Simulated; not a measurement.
An input meant for C4H9Cl2Ga⁻, that is GaCl2(tBu) with one electron more (charge -1, doublet; atoms displaced at random, 0.08 Å in each coordinate).

```yaml
crystal:
  periodic: [false, false, false]
  atoms:
    - {symbol: Ga, position_ang: [0.938035, 1.657842, -0.008470]}
    - {symbol: Cl, position_ang: [3.083187, 1.765580, 0.206571]}
    - {symbol: Cl, position_ang: [-0.050776, 3.526199, -0.018134]}
    - {symbol: C, position_ang: [-0.027283, -0.058044, 0.008016]}
    - {symbol: C, position_ang: [-0.901827, -0.215985, 1.303916]}
    - {symbol: C, position_ang: [0.999866, -1.250683, -0.038531]}
    - {symbol: C, position_ang: [-0.894768, 0.000387, -1.218888]}
    - {symbol: H, position_ang: [-1.397044, -1.048904, 1.412536]}
    - {symbol: H, position_ang: [-0.285030, -0.151547, 2.161714]}
    - {symbol: H, position_ang: [-1.430186, 0.813273, 1.479782]}
    - {symbol: H, position_ang: [1.680970, -1.231627, 0.761997]}
    - {symbol: H, position_ang: [1.619025, -1.122673, -1.025511]}
    - {symbol: H, position_ang: [0.259624, -2.098513, -0.171339]}
    - {symbol: H, position_ang: [-0.377680, 0.023225, -2.195437]}
    - {symbol: H, position_ang: [-1.648949, 0.710252, -1.218114]}
    - {symbol: H, position_ang: [-1.628659, -0.855957, -1.174864]}
basis:
  gaussian: {orbitals: def2-TZVP, fitting: {mean_field: def2-universal-jkfit}}
total_charge: -1
magnetization: {spin_polarized: true, initial_magnetization: 1}
hamiltonian: {xc: {name: LC-wPBE}}
outputs: {forces: true}
```

```sh
$ dft run in.yaml --threads 4 --pin off --events-out ev --progress --plain --max-ram 4787MiB
```

(1) Predict how the program answers.

Results:

(1) The input was rejected before any iteration. The input holds a key that doesn't belong there.
```
Error: YAML parse error: error: line 25 column 1: unknown field `outputs`, expected one of crystal, accuracy, basis, kpoints, hamiltonian, magnetization, projection, total_charge, correlation, batch, efield, external_charges, scf, relax, neb, saddle, md, ramp, phonons, dielectric, real_time, elastic, magnetic_configurations, gw, evaluate, workflow, output, checkpoint, execution
23 | magnetization: {spin_polarized: true, initial_magnetization: 1}
24 | hamiltonian: {xc: {name: LC-wPBE}}
25 | outputs: {forces: true}
```

The run behind this (16 atoms in its input) lasted 0.05 s of wall time on 4 threads of Intel Xeon at 2.5 GHz. The host was shared with other jobs. The program was a development build.
